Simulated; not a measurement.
The uranium ion U2+, 90 electrons, occupied as [Rn] 5f4. Calculated with a radial shooting solver on a logarithmic mesh with Libxc functionals: Dirac Kohn-Sham, OLYP, spin-unpolarised, spherical densities, point nucleus; open shells fill j = l - 1/2 first.

Unscreened Slater integrals over Kohn-Sham orbitals (eV). Large and small components are both included. Empty in this configuration: 5f7/2.

\begin{tabular}{lr}
integral & value \\ \hline
F0(5f5/2,5f5/2) & 16.494 \\
F2(5f5/2,5f5/2) & 7.9274 \\
F4(5f5/2,5f5/2) & 5.0788 \\
F0(5f5/2,6p3/2) & 14.042 \\
F2(5f5/2,6p3/2) & 6.4059 \\
G2(5f5/2,6p3/2) & 4.6407 \\
G4(5f5/2,6p3/2) & 3.3423 \\
F0(5f5/2,6p1/2) & 15.307 \\
G2(5f5/2,6p1/2) & 5.8215 \\
F0(5f5/2,6s1/2) & 16.346 \\
G3(5f5/2,6s1/2) & 5.4589 \\
F0(5f5/2,5f7/2) & 16.212 \\
F2(5f5/2,5f7/2) & 7.7699 \\
F4(5f5/2,5f7/2) & 4.9715 \\
G2(5f5/2,5f7/2) & 7.7620 \\
G4(5f5/2,5f7/2) & 4.9676 \\
G6(5f5/2,5f7/2) & 3.6105 \\
F0(6p3/2,6p3/2) & 12.877 \\
F2(6p3/2,6p3/2) & 7.0471 \\
F0(6p3/2,6p1/2) & 13.669 \\
G2(6p3/2,6p1/2) & 7.0661 \\
F0(6p3/2,6s1/2) & 14.252 \\
G1(6p3/2,6s1/2) & 8.4149 \\
F0(6p3/2,5f7/2) & 13.878 \\
F2(6p3/2,5f7/2) & 6.4024 \\
G2(6p3/2,5f7/2) & 4.7464 \\
G4(6p3/2,5f7/2) & 3.4001 \\
F0(6p1/2,6p1/2) & 14.699 \\
F0(6p1/2,6s1/2) & 15.486 \\
G1(6p1/2,6s1/2) & 10.613 \\
F0(6p1/2,5f7/2) & 15.097 \\
G4(6p1/2,5f7/2) & 4.1426 \\
F0(6s1/2,6s1/2) & 16.454 \\
F0(6s1/2,5f7/2) & 16.093 \\
G3(6s1/2,5f7/2) & 5.4371 \\
F0(5f7/2,5f7/2) & 15.942 \\
F2(5f7/2,5f7/2) & 7.6255 \\
F4(5f7/2,5f7/2) & 4.8741 \\
F6(5f7/2,5f7/2) & 3.5406 \\
\end{tabular}

Timing: the run behind this needed 0.29 s (wall time) on one thread (processor not recorded).
